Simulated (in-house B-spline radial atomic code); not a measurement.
PBE hybrid excitations of No III (No2+)

Method: PBE hybrid with 0.4 exact exchange. Computed with an all-electron radial atomic-structure program (B-spline basis): linear response of the closed shell [Rn] 5f14 with the functional's adiabatic kernel; scalar-relativistic (spin-free one-electron X2C), finite nucleus, no spin-orbit coupling, no double excitations, S, P, D and F terms only; shells from n = 4 respond. Only terms of natural parity with L up to 3 were computed.

Spin-orbit coupling is strong here, so these LS terms don't match observed levels.

Command:
```bash
python run_td.py task.json out
```
Settings (radii: box in bohr, nucleus in fm):
```
Z                        102
electrons                100
configuration            [Rn] 5f14
hamiltonian              x2c
method                   pbeh
box_radius               29.48
exact_exchange_fraction  0.4
rms_radius               5.89892
intervals                72
```

Time taken, with all properties: 5.8 s on 1 thread of AMD EPYC 9R45 96-Core Processor (Zen 5), with other jobs on the host.

The lowest states, in the order of their Tamm-Dancoff energies; the method's threshold (minus the highest occupied level) is 24.346 eV. Labels give the largest channel, * marks a mixed state, and oscillator strengths are full-response dipole values. Semilocal kernels can invert the small singlet-triplet splittings of Rydberg terms. Energies in eV:

| state | full response | Tamm-Dancoff | oscillator strength |
| --- | --- | --- | --- |
| 5f → 7s 3F | 6.084 | 6.096 | - |
| 5f → 7s 1F | 6.246 | 6.251 | - |
| 5f → 6d 3P | 7.727 | 7.838 | - |
| 5f → 6d 3F | 8.454 | 8.502 | - |
| 5f → 6d 1F | 9.004 | 9.012 | - |
| 5f → 6d 1P | 9.871 | 10.278 | 0.286 |
| 5f → 7p 3D | 12.135 | 12.143 | - |
| 5f → 7p 1D | ? | ? | - |
| 5f → 8s 3F | 16.515 | 16.517 | - |
| 5f → 8s 1F | 16.552 | 16.553 | - |
| 5f → 7d 3P | 17.607 | 17.619 | - |
| 5f → 7d 3F | 17.736 | 17.742 | - |
| 5f → 7d 1F | 17.821 | 17.823 | - |
| 5f → 7d 1P | 17.906 | 17.954 | 0.00218 |
| 5f → 8p 3D | 18.406 | 18.408 | - |
| 5f → 8p 1D | 18.471 | 18.474 | - |
| 5f → 6f 3S | 18.865 | 18.870 | - |
| 5f → 6f 3D | 18.985 | 18.986 | - |
| 5f → 6f 1D | 19.035 | 19.038 | - |
| 5f → 6f 1S | ? | ? | - |
| 5f → 9s 3F | 19.889 | 19.890 | - |
| 5f → 9s 1F | 19.904 | 19.905 | - |

Where does 5f → 6f 1S lie?

At 19.267 eV in full response, 19.316 eV in Tamm-Dancoff.

Where does 5f → 7p 1D lie?

At 12.364 eV in full response, 12.376 eV in Tamm-Dancoff.

How large is the singlet-triplet splitting of 5f → 7s (F terms) in Tamm-Dancoff?

0.155 eV, from the unrounded values.

What polarisabilities and dispersion coefficient does the method give?

Dipole 8.301 bohr³, quadrupole 19.57 bohr⁵, C6 58.98 hartree·bohr⁶ for two such species.
